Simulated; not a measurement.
The numbers below are computed, except where a source is named.
P3+, configuration [Ne] 3s2 (the NIST ground configuration). Code: a radial shooting solver on a logarithmic mesh with Libxc functionals. Model: non-relativistic Kohn-Sham, HCTH/407, spin-polarised, spherical densities, point nucleus.

Local quantities along the radius. ELF = 1/(1 + alpha^2) is the electron localisation function; alpha = (tau - tau_W)/tau_unif compares the Pauli kinetic energy density with that of the uniform gas (summed over spins).

r (bohr)	ELF	alpha
0.00539	1.000	0.009695
0.006853	1.000	0.01029
0.008642	1.000	0.01106
0.01099	1.000	0.01216
0.01397	1.000	0.01373
0.01775	1.000	0.01603
0.02257	1.000	0.01954
0.02869	0.999	0.02515
0.03618	0.999	0.03429
0.046	0.997	0.05151
0.05848	0.993	0.08621
0.07434	0.974	0.1639
0.0945	0.888	0.3550
0.1201	0.595	0.8249
0.1515	0.278	1.611
0.1926	0.223	1.867
0.2448	0.431	1.150
0.3113	0.725	0.6161
0.3957	0.850	0.4199
0.503	0.867	0.3924
0.6395	0.771	0.5456
0.8064	0.368	1.311
1.025	0.086	3.258
1.303	0.275	1.626
1.657	0.927	0.2801
2.106	0.998	0.04644
2.677	1.000	0.008290
3.377	1.000	0.001550
4.293	1.000	0.0002901
5.457	1.000	0.00005053

On this mesh the ELF has minima near r = 0.17, 1.0 bohr, which separate the shells, and maxima near 0.45 (0.87).

Cost: the run behind this took 0.14 s (wall time) on one thread of Arm Neoverse N1. The host was shared, so the time is rough.
